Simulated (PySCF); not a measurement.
In(H)2(Me)(SH2) (CH₇InS), SMILES S.[CH3][InH2] (of its parts, which are bonded in the computed structure), neutral, multiplicity 1.

Geometry optimised at PBE-D3(BJ)/def2-SVP. The def2 effective core potentials stand for the cores of In; spin–orbit coupling is left out.

Method: TDA-ωB97X/def2-SVPD (PySCF 2.14.0).

Vertical excitations. The molecule is in vacuum.

| state | energy (eV) | λ (nm) | f | main pairs |
|---|---|---|---|---|
| S1 | 5.89 | 210 | 0.005 | HOMO→LUMO 56 %, HOMO→LUMO+1 34 % |
| S2 | 6.12 | 203 | 0.001 | HOMO−1→LUMO 53 %, HOMO−1→LUMO+1 34 % |
| S3 | 6.54 | 189 | 0.000 | HOMO−2→LUMO+2 87 % |
| S4 | 6.81 | 182 | 0.047 | HOMO→LUMO+1 47 %, HOMO→LUMO 29 %, HOMO−2→LUMO 8 %, HOMO→LUMO+4 7 % |
| S5 | 7.23 | 172 | 0.130 | HOMO−2→LUMO 72 % |
| S6 | 7.26 | 171 | 0.228 | HOMO−1→LUMO+1 45 %, HOMO−1→LUMO 24 %, HOMO−1→LUMO+3 16 % |
| S7 | 7.35 | 169 | 0.001 | HOMO→LUMO+2 88 % |
| S8 | 7.56 | 164 | 0.481 | HOMO→LUMO+3 61 % |
| S9 | 7.70 | 161 | 0.017 | HOMO−1→LUMO+3 36 %, HOMO−1→LUMO+4 30 %, HOMO−1→LUMO+5 10 %, HOMO→LUMO+9 6 % |
| S10 | 7.73 | 160 | 0.032 | HOMO−1→LUMO+2 90 % |
| T1 | 5.62 | 221 | 0 | HOMO→LUMO 48 %, HOMO→LUMO+1 36 % |
| T2 | 5.78 | 214 | 0 | HOMO−1→LUMO 50 %, HOMO−1→LUMO+1 35 % |
| T3 | 6.09 | 204 | 0 | HOMO−2→LUMO+2 87 % |
| T4 | 6.32 | 196 | 0 | HOMO→LUMO+3 45 %, HOMO→LUMO+5 10 %, HOMO→LUMO+8 10 %, HOMO→LUMO 9 % |
Triplets are in the Tamm–Dancoff approximation.
